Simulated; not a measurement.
All-electron atom: Fm III in [Rn] 5f11.5 6d0.5 (fractional occupations, a model configuration).

Method: Dirac Kohn-Sham, BP86, spin-unpolarised, spherical densities, point nucleus; open shells fill j = l - 1/2 first; computed with a radial shooting solver on a logarithmic mesh with Libxc functionals.

Energy parts (eV):
total: -950376.56
kinetic: 1232750.65
electron-nucleus: -2516149.82
Hartree: 348381.89
exchange-correlation: -15359.28

Orbitals (lengths in bohr, moments of r in powers of bohr):
[
 {"orbital": "1s1/2", "occ.": "2", "eigenvalue (eV)": "-142597.9", "<1/r>": "145.0", "small-component weight": "1.56e-01"},
 {"orbital": "2s1/2", "occ.": "2", "eigenvalue (eV)": "-27524.66", "<1/r>": "37.36", "small-component weight": "3.74e-02"},
 {"orbital": "2p1/2", "occ.": "2", "eigenvalue (eV)": "-26594.13", "<1/r>": "37.16", "small-component weight": "3.75e-02"},
 {"orbital": "2p3/2", "occ.": "4", "eigenvalue (eV)": "-20735.93", "<1/r>": "25.12", "small-component weight": "3.05e-02"},
 {"orbital": "3s1/2", "occ.": "2", "eigenvalue (eV)": "-7137.686", "<1/r>": "13.41", "small-component weight": "1.30e-02"},
 {"orbital": "3p1/2", "occ.": "2", "eigenvalue (eV)": "-6717.834", "<1/r>": "13.27", "small-component weight": "1.29e-02"},
 {"orbital": "3p3/2", "occ.": "4", "eigenvalue (eV)": "-5338.471", "<1/r>": "10.07", "small-component weight": "1.08e-02"},
 {"orbital": "3d3/2", "occ.": "4", "eigenvalue (eV)": "-4702.781", "<1/r>": "9.977", "small-component weight": "1.07e-02"},
 {"orbital": "3d5/2", "occ.": "6", "eigenvalue (eV)": "-4438.369", "<1/r>": "9.396", "small-component weight": "1.03e-02"},
 {"orbital": "4s1/2", "occ.": "2", "eigenvalue (eV)": "-1914.652", "<1/r>": "5.744", "small-component weight": "4.86e-03"},
 {"orbital": "4p1/2", "occ.": "2", "eigenvalue (eV)": "-1721.564", "<1/r>": "5.619", "small-component weight": "4.75e-03"},
 {"orbital": "4p3/2", "occ.": "4", "eigenvalue (eV)": "-1347.134", "<1/r>": "4.524", "small-component weight": "3.95e-03"},
 {"orbital": "4d3/2", "occ.": "4", "eigenvalue (eV)": "-1049.366", "<1/r>": "4.351", "small-component weight": "3.74e-03"},
 {"orbital": "4d5/2", "occ.": "6", "eigenvalue (eV)": "-983.0508", "<1/r>": "4.146", "small-component weight": "3.55e-03"},
 {"orbital": "4f5/2", "occ.": "6", "eigenvalue (eV)": "-590.7627", "<1/r>": "3.908", "small-component weight": "3.21e-03"},
 {"orbital": "4f7/2", "occ.": "8", "eigenvalue (eV)": "-572.3453", "<1/r>": "3.831", "small-component weight": "3.13e-03"},
 {"orbital": "5s1/2", "occ.": "2", "eigenvalue (eV)": "-452.1154", "<1/r>": "2.605", "small-component weight": "1.69e-03"},
 {"orbital": "5p1/2", "occ.": "2", "eigenvalue (eV)": "-372.7993", "<1/r>": "2.487", "small-component weight": "1.58e-03"},
 {"orbital": "5p3/2", "occ.": "4", "eigenvalue (eV)": "-275.8153", "<1/r>": "2.067", "small-component weight": "1.28e-03"},
 {"orbital": "5d3/2", "occ.": "4", "eigenvalue (eV)": "-161.5095", "<1/r>": "1.848", "small-component weight": "1.06e-03"},
 {"orbital": "5d5/2", "occ.": "6", "eigenvalue (eV)": "-147.1935", "<1/r>": "1.765", "small-component weight": "9.93e-04"},
 {"orbital": "6s1/2", "occ.": "2", "eigenvalue (eV)": "-76.3616", "<1/r>": "1.082", "small-component weight": "4.09e-04"},
 {"orbital": "6p1/2", "occ.": "2", "eigenvalue (eV)": "-52.7967", "<1/r>": "0.9583", "small-component weight": "3.26e-04"},
 {"orbital": "6p3/2", "occ.": "4", "eigenvalue (eV)": "-37.7528", "<1/r>": "0.7758", "small-component weight": "2.25e-04"},
 {"orbital": "5f5/2", "occ.": "6", "eigenvalue (eV)": "-22.6945", "<1/r>": "1.246", "small-component weight": "5.32e-04"},
 {"orbital": "5f7/2", "occ.": "5.5", "eigenvalue (eV)": "-20.6821", "<1/r>": "1.205", "small-component weight": "5.03e-04"},
 {"orbital": "6d3/2", "occ.": "0.5", "eigenvalue (eV)": "-14.3014", "<1/r>": "0.5082", "small-component weight": "9.25e-05"},
 {"orbital": "6d5/2", "occ.": "0", "eigenvalue (eV)": "-13.4278", "<1/r>": "0.4796", "small-component weight": "8.21e-05"}
]

The highest occupied level is 6d3/2 at -14.301 eV. Summed over all electrons, <r^2> = 54.37 bohr^2, which gives a Langevin (diamagnetic) susceptibility term of -43.1 x 10^-6 cm^3/mol.

Run time: the run behind this took 0.25 s on one thread (processor not recorded).
